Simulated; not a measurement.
Starting geometry of a relaxation: C2H4Ge (intended: SMILES C#[C][GeH3]), flat 2D drawing taken as the geometry; pre-relaxed with PBE0/def2-TZVP. The geometry shown is the pre-relaxed one.

```xyz
7

C      2.0723     0.0000     0.0000
C      0.8564     0.0000     0.0000
Ge    -1.1366     0.0000     0.0000
H      3.1394     0.0000     0.0000
H     -1.0815     1.5897     0.0000
H     -1.0815    -1.5897     0.0000
H     -2.7683     0.0000     0.0000
```
Charge 0, spin multiplicity 1.

Method: frozen-core MP2/def2-TZVP, restricted.

After 5 energy evaluations the energy has fallen by 0.015 eV and the intended bonds are there. The end point (C2v): first-order saddle, 1762i cm⁻¹. The lowest imaginary mode moves mainly H7, H5, H6. The symmetry of the start probably held the run here.
Followed downhill from there, the structure relaxes by a further 4.05 eV and now the bonds are those of the previous point (now against before: C–Ge 1.90 against 2.00 Å; Ge–H 1.52 against 1.58/1.61 Å; sorted bond angles differing by up to 71°). The end point (C3v): minimum.

Final geometry:
```xyz
7

C      1.9947     0.0000    -0.2542
C      0.7847     0.0000    -0.0901
Ge    -1.0952     0.0000     0.1681
H      3.0510     0.0000    -0.3972
H     -1.4796     1.2507     0.9500
H     -1.4796    -1.2507     0.9500
H     -1.7757     0.0000    -1.1957
```

The drop is so large because the flat drawing held germanium square-planar; along the imaginary mode it becomes tetrahedral. Bonds are judged by distance (1.2 times the sum of covalent radii, 1.32 for bridging hydrogen, 1.5 where pieces are held stiffly; atoms across a flat four-ring of two O, N, S or halogen bridges, and doubly bridged s-block atoms, are not joined).
